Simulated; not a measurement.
The numbers below are computed, except where a source is named.
Effect of the nuclear size on neutral moscovium, [Rn] 5f14 6d10 7s2 7p3. Level of theory: Dirac Kohn-Sham, LDA (Slater exchange, Perdew-Wang correlation), spin-unpolarised, spherical densities, finite nucleus; open shells are shared between the two j in proportion to 2j + 1; Fermi nuclear charge, rms radius 6.1 fm (a radial shooting solver on a logarithmic mesh with Libxc functionals). The rms radius is varied about that value; shifts are against it.

rms radius (fm),total energy shift (eV),density at nucleus (e/bohr^3),1s1/2 shift (meV),2s1/2 shift (meV),6s1/2 shift (meV),6p1/2 shift (meV),7s1/2 shift (meV),7p1/2 shift (meV),7p3/2 shift (meV)
5.005,-1240,5.591e+07,-435000,-96400,-522,-83.7,-74.2,-5.57,3.51
5.597,-574,5.001e+07,-201000,-44400,-241,-38.7,-34.2,-2.58,1.62
6.1036,0,4.587e+07,0.000,0.000,0.000,0.000,0.000,0.000,0.000
6.3844,318,4.386e+07,111000,24600,133,21.6,18.9,1.44,-0.901
7.4952,1580,3.736e+07,552000,122000,659,108,93.5,7.19,-4.49

Slopes of the eigenvalues against <r^2> in GHz/fm^2, as finite differences over the two radii next to the reference (eigenvalue slopes, not the field-shift constants of lines): 1s1/2 8000000, 2s1/2 1770000, 6s1/2 9580, 6p1/2 1550, 7s1/2 1360, 7p1/2 103, 7p3/2 -64.7.

Run times: 5 timed runs behind this needed 0.31 s of wall time each, on one thread (processor not recorded).
